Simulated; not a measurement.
Kinetic energies: the exact non-interacting value of the Kohn-Sham orbitals and orbital-free approximations, as 100 (|E| - |E exact|)/|E exact|, negative where the magnitude is too small. Species: Sr+ [Kr] 5s1; Th4+ [Rn]. Method: non-relativistic Kohn-Sham, exchange-only PBE, spin-polarised, spherical densities, point nucleus; computed with a radial shooting solver on a logarithmic mesh with Libxc functionals. Every spin shell is full or empty, so the densities are truly spherical. Functionals are evaluated on that one density, not self-consistently.

functional	Sr+	Th4+
exact (hartree)	3130.92	24355.7
Thomas-Fermi	-5.76	-4.43
TF + vW	+39.77	+29.60
APBEK	+0.13	+0.06
revAPBEK	+0.34	+0.19
Pearson	-1.02	-0.79
LKT	+21.34	+15.24
DePristo-Kress	-0.06	-0.19
Ernzerhof	-0.37	-0.45

Of two timed runs behind this, the shorter took 0.27 s of wall time and the longer 0.42 s, on one thread (processor not recorded).
